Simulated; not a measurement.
All-electron atom: Bh14+ in [Rn] 5f7. Method: Dirac Kohn-Sham, BLYP, spin-unpolarised, spherical densities, finite nucleus; open shells fill j = l - 1/2 first; Fermi nuclear charge, rms radius 5.97 fm (estimated from 0.836 A^(1/3) + 0.57 fm); computed with a radial shooting solver on a logarithmic mesh with Libxc functionals.

Normalised radial functions P(r) = r R(r) (large component), r in bohr:

r	5f7/2	6d3/2
0.001717	0.0000	0.0003
0.001983	0.0000	0.0004
0.00229	0.0000	0.0006
0.002645	0.0000	0.0008
0.003055	0.0000	0.0011
0.003528	0.0000	0.0015
0.004074	0.0000	0.0021
0.004705	0.0000	0.0029
0.005434	0.0000	0.0040
0.006275	0.0001	0.0055
0.007247	0.0001	0.0077
0.00837	0.0002	0.0106
0.009666	0.0003	0.0146
0.01116	0.0006	0.0201
0.01289	0.0010	0.0275
0.01489	0.0017	0.0375
0.0172	0.0028	0.0506
0.01986	0.0046	0.0677
0.02293	0.0075	0.0894
0.02649	0.0120	0.1164
0.03059	0.0192	0.1487
0.03533	0.0302	0.1858
0.0408	0.0467	0.2259
0.04712	0.0709	0.2655
0.05441	0.1055	0.2991
0.06284	0.1533	0.3191
0.07258	0.2169	0.3161
0.08382	0.2977	0.2806
0.0968	0.3945	0.2055
0.1118	0.5022	0.0896
0.1291	0.6101	-0.0582
0.1491	0.7013	-0.2170
0.1722	0.7533	-0.3536
0.1989	0.7411	-0.4289
0.2297	0.6425	-0.4080
0.2652	0.4453	-0.2746
0.3063	0.1543	-0.0433
0.3538	-0.2048	0.2359
0.4086	-0.5863	0.4855
0.4718	-0.9324	0.6216
0.5449	-1.1859	0.5821
0.6293	-1.3070	0.3533
0.7268	-1.2857	-0.0199
0.8394	-1.1425	-0.4462
0.9694	-0.9200	-0.8169
1.119	-0.6691	-1.0411
1.293	-0.4355	-1.0752
1.493	-0.2504	-0.9373
1.724	-0.1250	-0.6969
1.991	-0.0532	-0.4411
2.3	-0.0189	-0.2347
2.656	-0.0054	-0.1016
3.068	-0.0012	-0.0346
3.543	-0.0002	-0.0091
4.091	0.0000	-0.0018

5f7/2: eigenvalue -297.01 eV, 1 radial node at r = 0.327 bohr, <r> = 0.737 bohr, 90 % of the charge inside 1.09 bohr. 6d3/2 (empty): eigenvalue -211.72 eV, 3 radial nodes at r = 0.122, 0.313, 0.722 bohr, <r> = 1.28 bohr, 90 % of the charge inside 1.80 bohr.

Timing: the calculation behind this needed 0.24 s of wall time on one thread (processor not recorded).
